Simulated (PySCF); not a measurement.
CH₈AsGa.
SMILES with atom numbers: `[CH3:1][AsH2+:2][GaH3-:3]` (hydrogens: H4, H5, H6 on C1; H7, H8 on As2; H9, H10, H11 on Ga3)

Structure used (GFN2-xTB), in Å, numbered top down from 1:
```
atom  x, y, z in Å
C1    -1.3562    0.6764   -0.0220
As2   -0.3839   -1.0204   -0.0505
Ga3    2.0399    0.0775    0.0455
H4    -2.4390    0.5454   -0.0189
H5    -1.0631    1.2612   -0.8971
H6    -1.0539    1.2340    0.8677
H7    -1.1836   -1.7146    1.0065
H8    -1.1856   -1.6818   -1.1278
H9     1.8025    0.9379   -1.2362
H10    1.7587    0.7668    1.4191
H11    3.0696   -1.0797   -0.0124
```

A PySCF run (density fitting, gas phase, GFN2-xTB geometry) gave HOMO -7.57 eV, LUMO -1.11 eV, dipole 3.83 D and E = -4202.575 Eh.

**Question.** Which of these levels was it?
A. HSE06/pcSseg-1
B. OPBE/def2-SVP
C. HCTH407/pcSseg-1
D. PBE0/cc-pVDZ
E. PBE0/def2-SVPD

**Answer.** A. It is HSE06/pcSseg-1. All candidates on this geometry:

```json
{"level and settings": "HCTH407/pcSseg-1", "kind": "GGA", "basis functions": "139", "SCF cycles": "12", "E (Eh)": "-4205.4715", "HOMO (eV)": "-6.84", "LUMO (eV)": "-1.59", "dipole (D)": "3.70"}
{"level and settings": "OPBE/def2-SVP", "kind": "GGA", "basis functions": "118", "SCF cycles": "11", "E (Eh)": "-4204.2296", "HOMO (eV)": "-6.53", "LUMO (eV)": "-1.21", "dipole (D)": "3.80"}
{"level and settings": "HSE06/pcSseg-1, fitting basis def2-qzvpp-jkfit, level shift 0.1 Eh", "kind": "screened hybrid, exact exchange at short range", "basis functions": "139", "SCF cycles": "9", "E (Eh)": "-4202.5747", "HOMO (eV)": "-7.57", "LUMO (eV)": "-1.11", "dipole (D)": "3.83"}
{"level and settings": "PBE0/def2-SVPD", "kind": "global hybrid", "basis functions": "160", "SCF cycles": "10", "E (Eh)": "-4202.4818", "HOMO (eV)": "-7.86", "LUMO (eV)": "-0.77", "dipole (D)": "3.72"}
{"level and settings": "PBE0/cc-pVDZ, fitting basis def2-universal-jkfit", "kind": "global hybrid", "basis functions": "108", "SCF cycles": "8", "E (Eh)": "-4202.9650", "HOMO (eV)": "-7.81", "LUMO (eV)": "-0.55", "dipole (D)": "3.82"}
```

The nearest other candidate, by the summed differences of HOMO and LUMO, is PBE0/def2-SVPD: its HOMO differs by -0.29 eV and its LUMO by +0.34 eV. Cycle counts include a coarse-grid stage where the run had one.

Timing: 5 timed runs behind this (inputs of 11 atoms) took 7.7 to 23 s of wall time each (median 17 s), on one thread of Arm Neoverse V1. For example: PBE0/cc-pVDZ NMR shielding, 7.7 s; HCTH407/pcSseg-1 NMR shielding, 17 s; TDDFT PBE0/def2-SVPD, 20 s; HSE06/pcSseg-1 NMR shielding, 23 s. The times give a sense of scale, and aren't a controlled comparison. The hosts were shared, so the times are rough.
